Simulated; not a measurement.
trifluoromethane (CHF₃), singlet, at a GFN2-xTB geometry. Base run: BLYP/STO-3G.

Input for the program:
Input:
```yaml
crystal:
  periodic: [false, false, false]
  atoms:
    - {symbol: C, position_ang: [0.00184574, 0.00147866, 0.33702587]}
    - {symbol: H, position_ang: [0.00789083, 0.00632154, 1.44084271]}
    - {symbol: F, position_ang: [0.02727377, 1.24268325, -0.13386700]}
    - {symbol: F, position_ang: [1.06198689, -0.64643979, -0.13124532]}
    - {symbol: F, position_ang: [-1.09136790, -0.59793163, -0.11966522]}
basis:
  gaussian:
    orbitals: STO-3G
hamiltonian:
  xc: blyp
```

Each row names what was changed in the base input (with any setting that the change needs).

| change | ΔE vs base (kcal/mol) |
|---|---|
| base | 0.000 |
| lower_state_search = light | 0.000 |
| final_grid = 10, 20, 41 | 0.000 |
| final_grid = 14, 28, 59 | 0.000 |
| nuclear_model = gaussian | 0.029 |
| lower_state_search = off | 0.000 |
| forces = on | 0.000 |
| point_charge = charge:0.5 position_ang:-2.035, -0.6574, 4.0178 | 1.08 |
| accuracy = high | 0.000 |
| final_grid = 4, 8, 17 | -0.339 |
| fitting.mean_field = cc-pVTZ-JKFIT | -0.297 |
